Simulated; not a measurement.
Reactions of C3H7BN2, SMILES `BC1=NCN1C`.

Gas-phase electronic energies from the program, PBE0-D4/def2-TZVP geometries. CCSD(T)/CBS adds triple-zeta CCSD(T) − MP2 to the extrapolated MP2 energy (def2 sets, frozen cores). Elements past krypton have def2 core potentials. For Ge, In outer-core shells are correlated without core-valence functions, which leaves a few kJ/mol of doubt a bond. Scalar relativity is left out up to krypton. One conformer a species, not always the lowest. Close contacts that the SMILES don't draw, and that count in the energies: O···B 1.66 Å in `BC(=O)N=C`.

Q: Order these by ΔE at CCSD(T)/CBS, lowest first. (An estimate is asked.)
A. `BC1=NCN1C` + `C=NC=O` → `BC(=O)N=C` + `CN1C=NC1`
B. `BC1=NCN1C` + `BO[SiH3]` → `BO[SiH2]B` + `CN1C=NC1`
C. `BC1=NCN1C` + `COC(O)S` → `BSC(O)OC` + `CN1C=NC1`
D. `BC1=NCN1C` + `C=CC(=C)F` → `B/C=C(\F)C=C` + `CN1C=NC1`
E. `BC1=NCN1C` + `[SiH3][InH2]` → `B[SiH2][InH2]` + `CN1C=NC1`
F. `BC1=NCN1C` + `O[SiH2][GeH3]` → `BO[SiH2][GeH3]` + `CN1C=NC1`

A: F (-1.26 eV), C (-0.95 eV), D (-0.17 eV), E (+0.11 eV), A (+0.22 eV), B (+0.45 eV).

Largest T1 diagnostic: 0.018, for `BC(=O)N=C`.

Wall-clock times of runs on species here: PBE0-D4/def2-TZVP vibrational analysis (9 runs), 25 s to 4 min each. They ran on 2 to 4 threads of various Arm Neoverse processors (where recorded). Some shared hosts; development build.
